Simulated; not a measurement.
Species: the curium ion Cm79+. Configuration: [Ne] 3s2 3p5 (the NIST ground configuration). All-electron calculation, scalar-relativistic Kohn-Sham, LB94 model potential, spin-polarised, spherical densities, finite nucleus; open shells are filled with parallel spins first (spin-orbit coupling, left out, can overturn this in heavy ions); Fermi nuclear charge, rms radius 5.8153 fm. Program: a radial shooting solver on a logarithmic mesh with Libxc functionals.

Radial electron density D(r) = 4 pi r^2 rho(r):

| r (bohr) | D(r) (e/bohr) | spin D(r) |
|---|---|---|
| 0.0009887 | 27.21 | 0.000413 |
| 0.001227 | 35.42 | 0.00102 |
| 0.001523 | 45.55 | 0.00228 |
| 0.001875 | 57.25 | 0.00471 |
| 0.002327 | 71.35 | 0.00969 |
| 0.002888 | 87.00 | 0.0195 |
| 0.003585 | 103.3 | 0.0384 |
| 0.004413 | 118.2 | 0.0724 |
| 0.005477 | 131.0 | 0.137 |
| 0.006798 | 138.6 | 0.254 |
| 0.00837 | 139.7 | 0.447 |
| 0.01039 | 134.4 | 0.772 |
| 0.01289 | 125.7 | 1.27 |
| 0.016 | 119.8 | 1.95 |
| 0.0197 | 123.6 | 2.71 |
| 0.02445 | 140.0 | 3.37 |
| 0.03035 | 162.3 | 3.51 |
| 0.03766 | 173.1 | 2.74 |
| 0.04637 | 157.5 | 1.25 |
| 0.05755 | 116.8 | 0.0340 |
| 0.07142 | 77.00 | 0.912 |
| 0.08864 | 63.56 | 4.47 |
| 0.1091 | 69.48 | 8.24 |
| 0.1355 | 65.69 | 8.96 |
| 0.1681 | 41.18 | 5.92 |
| 0.207 | 16.10 | 2.40 |
| 0.2569 | 3.333 | 0.518 |
| 0.3188 | 0.3334 | 0.0540 |
| 0.3957 | 0.01382 | 0.00233 |

D(r) has 3 maxima, at r = 0.00779, 0.0374, 0.118 bohr, and minima at 0.0167, 0.0879 bohr, inside which lie 1.87, 10.43 electrons.

Time and hardware: the run behind this needed 0.11 s on one thread (processor not recorded).
